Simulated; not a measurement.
Reactions of H₃MgN (`[NH2][MgH]`).

Isolated molecules relaxed with PBE0-D4/def2-TZVP; ΔE leaves out vibrations. CCSD(T)/CBS is the MP2 limit (def2-TZVPP, def2-QZVPP) plus CCSD(T) − MP2 in def2-TZVPP, frozen cores. This one scheme is used for every species. DFT in def2-TZVPP. Open shells (•) are unrestricted, without spin–orbit coupling. Elements past krypton have def2 core potentials. For Br, Ga, In, Mg, Sn outer-core shells are correlated without core-valence functions, which leaves a few kJ/mol of doubt a bond. Scalar relativity is left out up to krypton. One conformer a species, not always the lowest.

```
                                                                                 reaction  ωB97X-V (kJ/mol)  PBE0-D4 (kJ/mol)
                                                   `[NH2][MgH]` + HBr → `[MgH][Br]` + NH₃              -159              -162
            `[NH2][MgH]` + `O=[C]1[CH2][Al]1[OH]` → `[NH2][Mg][OH]` + `O=[C]1[CH2][AlH]1`                25                26
        `[NH2][MgH]` + `[OH][Ga]([SH])[O][SiH3]` → `[NH2][Mg][O][SiH3]` + `[OH][GaH][SH]`               -82               -82
                                     `[NH2][MgH]` + `F[C](F)F`• → `[NH2][Mg]`• + `FC(F)F`              -157              -167
                                       `[NH2][MgH]` + `NC(N)N` → `[NH2][Mg][NH2]` + `NCN`               -90               -89
                       `[NH2][MgH]` + `[NH2][SnH2][Br]` → `[NH2][Mg][Br]` + `[NH2][SnH3]`               -97               -96
`[NH2][MgH]` + `C[N](C)[In]([CH3])[O][SiH3]` → `C[N](C)[Mg][NH2]` + `[CH3][InH][O][SiH3]`               -30               -33
```

(1) Give the CCSD(T)/CBS values in the same order. (Estimate.)

Largest T1 diagnostic: 0.021, for `O=[C]1[CH2][AlH]1`.

## Answers

(1) The calculation gave: -156, 20, -91, -162, -102, -96, -28 kJ/mol.

Wall-clock times of runs on species here (2 to 19 atoms): PBE0-D4/def2-TZVPP single point (22 runs), 0.46 to 10 s each on 2 to 4 threads, plus one NVIDIA H100 GPU for one of the runs; PBE0-D4/def2-TZVP vibrational analysis (21 runs), 3.5 s to 3 min each on 2 to 4 threads, plus one NVIDIA H100 GPU for one of the runs. They ran on various AMD EPYC, Arm Neoverse and Intel Xeon processors (where recorded). Some hosts and some GPUs were shared, so the times are rough. The program was a development build.
